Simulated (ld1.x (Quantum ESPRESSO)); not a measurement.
## Pseudopotential generation for P (Z = 15): PAW, PBE, scalar-relativistic.

* Element: phosphorus
* Generator: ld1.x (Quantum ESPRESSO) 7.5
* Type: PAW
* Functional: PBE
* Relativity: scalar-relativistic
* Frozen core: [Ne]
* Valence charge: 5
* Reference configuration: 3s2 3p2.5 (charge +0.5)
* Partial waves: 3s (bound): rcut 1.35, rcutus 1.65 bohr; 3s channel at -0.95 Ry: rcut 1.35, rcutus 1.65 bohr; 3p (bound): rcut 1.50, rcutus 1.85 bohr; 3p channel at 0.5 Ry: rcut 1.50, rcutus 1.85 bohr; 3d channel at 0.25 Ry: rcut 1.10, rcutus 1.30 bohr; 3d channel at 1.05 Ry: rcut 1.10, rcutus 1.30 bohr
* Local potential: all-electron potential smoothed inside 1.60 bohr (lloc = -1)
* Core correction: Bessel-smoothed model core inside 0.60 bohr
* Augmentation charge: GAUSS, radius 0.80 bohr

All-electron outer shells of the reference configuration (PBE, scalar-relativistic, ld1.x):

```
shell  level (eV)  outermost node (bohr)  outermost maximum (bohr)
   3s      -18.43                   0.65                      1.56
   3p       -9.67                   0.64                      1.79
```

**Question.** Is a potential produced?

**Answer.** No. ld1.x (Quantum ESPRESSO) 7.5 stopped with "new_paw_hamiltonian: negative rho": the spherical valence density built from the smooth waves and the augmentation charge turned negative at some radius.

The calculation behind this lasted 0.13 s of wall time on one thread (processor not recorded).
